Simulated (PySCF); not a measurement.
Identify the unknown among the candidates.

All candidates are C6H14Ge.

- UV, first state: lowest singlet excitation: 7.16 eV (173 nm, f = 0.022) [TDDFT CAM-B3LYP/def2-SVPD]
- Valence photoelectron: vertical ionisation energy: 9.35 eV [ΔSCF CAM-B3LYP/def2-SVPD]
- Rotational structure: rotational constants A, B, C: 2.811, 1.456, 1.392 GHz [PBE0-D3(BJ)/def2-SVP]
- NMR, other nuclei: isotropic shieldings of nuclei other than C and H, by class: 1226 (1 Ge) ppm [GIAO PBE/pcSseg-1]
- 13C NMR: chemical shifts (computed TMS as zero) by class: 32.9 (2 C), 17.6 (2 C), -1.3 (2 C) ppm [GIAO PBE/pcSseg-1]
- Dipole: 0.19 D [CAM-B3LYP/def2-SVPD]
- 1H NMR: chemical shifts (computed TMS as zero) by class: 1.55 (4 H), 0.69 (4 H), 0.20 (6 H) ppm [GIAO PBE/pcSseg-1]
- Triplet: lowest triplet excitation (Tamm–Dancoff): 7.02 eV [TDA CAM-B3LYP/def2-SVPD]

The electronic properties come from PySCF, for the isolated species, density fitting. Levels stand in brackets. Isolated species at its PBE0-D3(BJ)/def2-SVP geometry (one conformer only). Relativistic effects, spin–orbit coupling among them, are left out although an element past zinc is present. NMR classes are plain means over equivalent atoms (diastereotopic ones count apart unless rotation or inversion swaps them), as if these changed places fast.

Question: Which candidate is it?
A. `C=C(C)[C@@H](C)[CH2][GeH3]`
B. `CC1C[CH2][GeH2][CH2]C1`
C. `[CH3][GeH2][CH]1CCCC1`
D. `CC[C@H]1CC[CH2][GeH2]1`
E. `[CH3][Ge]1([CH3])[CH2]CC[CH2]1`

Answer: E. It is `[CH3][Ge]1([CH3])[CH2]CC[CH2]1`. Numbering: `[CH3:1][Ge:2]1([CH3:3])[CH2:4][CH2:5][CH2:6][CH2:7]1`. 6 carbons fall into 3 classes; from least to most shielded: ring CH2 carbon [C5/C6] (32.9 ppm, 2 C), ring sp3 carbon bound to germanium [C4/C7] (17.6 ppm, 2 C), chain sp3 carbon bound to germanium [C1/C3] (-1.3 ppm, 2 C). Hydrogen classes from least to most shielded: 4 H on 2 ring CH2 carbons, C5/C6 (1.55 ppm, a mean of values up to 1.0 ppm apart in this geometry), 4 H on 2 like atoms (sp3 carbon bound to germanium), C4/C7 (0.69 ppm, a mean of values up to 0.6 ppm apart in this geometry), 6 H on 2 like atoms (sp3 carbon bound to germanium), C1/C3 (0.20 ppm). The other shieldings belong to: 1226 ppm, germanium bonded to 4 C [Ge2]. The first electron is taken from the HOMO, whose largest Löwdin shares are 0.24 on each of 2 atoms of one kind (sp3 carbon bound to germanium) and 0.20 on the germanium bonded to 4 C. The optimised geometry has point group C2 and is an asymmetric top. NMR values of atoms bound to Ge lack the spin–orbit term that these neighbours bring.

The others, at the same levels:
- `CC[C@H]1CC[CH2][GeH2]1` fails: it has 6 carbon classes against 3; its computed 13C shifts are 41.6 (1 C), 38.4 (1 C), 32.6 (1 C), 32.0 (1 C), 19.5 (1 C), 13.1 (1 C) ppm, 1H shifts are 4.34 (1 H), 3.98 (1 H), 2.07 (1 H), 2.04 (1 H), 1.88 (1 H), 1.27 (1 H), 1.25 (1 H), 1.25 (1 H), 1.14 (1 H), 1.05 (3 H), 1.01 (1 H), 0.88 (1 H) ppm and lowest triplet excitation (Tamm–Dancoff) is 6.82 eV (against 7.02 eV).
- `[CH3][GeH2][CH]1CCCC1` fails: its computed lowest singlet excitation is 7.56 eV (164 nm, f = 0.013) (against 7.16 eV), vertical ionisation energy is 9.77 eV (against 9.35 eV) and lowest triplet excitation (Tamm–Dancoff) is 7.39 eV (against 7.02 eV).
- `CC1C[CH2][GeH2][CH2]C1` fails: it has 4 carbon classes against 3; its computed 13C shifts are 39.4 (1 C), 39.0 (2 C), 26.9 (1 C), 13.7 (2 C) ppm, 1H shifts are 4.01 (1 H), 3.94 (1 H), 1.94 (2 H), 1.19 (2 H), 1.11 (2 H), 1.10 (1 H), 0.95 (2 H), 0.90 (3 H) ppm and vertical ionisation energy is 9.51 eV (against 9.35 eV).
- `C=C(C)[C@@H](C)[CH2][GeH3]` fails: it has 6 carbon classes against 3; its computed 13C shifts are 157.0 (1 C), 117.6 (1 C), 47.0 (1 C), 26.0 (1 C), 18.8 (1 C), 17.6 (1 C) ppm, 1H shifts are 5.09 (1 H), 4.94 (1 H), 3.72 (3 H), 2.25 (1 H), 1.65 (3 H), 1.16 (3 H), 1.03 (1 H), 0.96 (1 H) ppm and lowest singlet excitation is 6.96 eV (178 nm, f = 0.016) (against 7.16 eV).

Each candidate is one conformer, not necessarily the lowest. Dipoles, sizes and rotational constants follow the conformer. The torsions of the flexible species, by atom-mapped SMILES:
- `[CH2:1]=[C:2]([CH3:3])[C@@H:4]([CH3:5])[CH2:6][GeH3:7]`: C1–C2–C4–C5 120°, C2–C4–C6–Ge7 52°

The conformers of `[CH3][Ge]1([CH3])[CH2]CC[CH2]1`, `CC[C@H]1CC[CH2][GeH2]1`, `[CH3][GeH2][CH]1CCCC1` and `CC1C[CH2][GeH2][CH2]C1` aren't listed.

Wall times with 21 atoms in the input: PBE/pcSseg-1 NMR shielding (4 runs), 39 to 98 s each; PBE0-D3(BJ)/def2-SVP geometry optimisation, 6.6 min; TDDFT CAM-B3LYP/def2-SVPD (5 runs), 3.1 to 12 min each. They ran on one thread of various Arm Neoverse and Intel Xeon processors. This isn't a like-for-like benchmark. The hosts were shared with other jobs.
